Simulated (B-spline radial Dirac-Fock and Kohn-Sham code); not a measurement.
Scattering functions of Pa⁴⁶⁺

System: protactinium as Pa⁴⁶⁺, configuration [Kr] 4d9.

Input of the calculation (task.json; shells as n, l, electrons):

```json
{"items": [{
  "Z": 91,
  "q": 46,
  "cfg": [[1, 0, 2], [2, 0, 2], [2, 1, 6], [3, 0, 2], [3, 1, 6], [3, 2, 10], [4, 0, 2], [4, 1, 6], [4, 2, 9]],
  "A": 231,
  "rrms": 5.6995,
  "do": ["scatter"],
  "s": [0.0, 0.1, 0.12, 0.14, 0.17, 0.2, 0.24, 0.29, 0.35, 0.42, 0.5, 0.59, 0.71, 0.85, 1.02, 1.21, 1.45, 1.74, 2.08, 2.48, 2.97, 3.55, 4.24],
  "pz": [0, 0.1, 0.14, 0.2, 0.29, 0.42, 0.6, 0.86, 1.2, 1.8, 2.5, 3.6, 5.1, 7.4, 11.0, 15.0, 22.0, 31.0, 44.0, 63.0, 90.0],
  "hv_scatter": [1000, 2000, 8047.8, 10000, 20000, 30000, 100000, 500000]
}]}
```

Command: `python xray_run.py task.json out`

The computed values come from a radial finite-basis atomic code: configuration-average Dirac-Fock orbitals. f₀ is the Fourier transform of the spherical electron density, S the Waller-Hartree incoherent function, and s = sin θ/λ. The electron scattering factor follows from the Mott-Bethe formula f_e = 0.023934 Å⁻¹·(Z − f₀)/s².

```csv
s (Å⁻¹),f₀,S,f_e (Å)
0,45.000,0.000,–
0.1,44.821,0.148,110.526
0.12,44.742,0.212,76.884
0.14,44.650,0.288,56.600
0.17,44.485,0.422,38.522
0.2,44.290,0.581,27.949
0.24,43.983,0.829,19.537
0.29,43.527,1.195,13.510
0.35,42.880,1.707,9.402
0.42,41.997,2.395,6.649
0.5,40.840,3.277,4.802
0.59,39.378,4.363,3.549
0.71,37.231,5.907,2.553
0.85,34.553,7.759,1.870
1.02,31.245,9.977,1.375
1.21,27.717,12.333,1.035
1.45,23.815,15.092,0.765
1.74,20.138,18.130,0.560
2.08,17.141,21.292,0.409
2.48,14.790,24.406,0.297
2.97,12.619,27.375,0.213
3.55,10.322,30.040,0.153
4.24,8.002,32.510,0.110
```

f₀ starts at the number of electrons, 45, and has fallen to half at s ≈ 1.55 Å⁻¹. The sum of ⟨r²⟩ over the electrons is 2.441 bohr². For an ion f_e diverges as s goes to zero, because of the net charge.
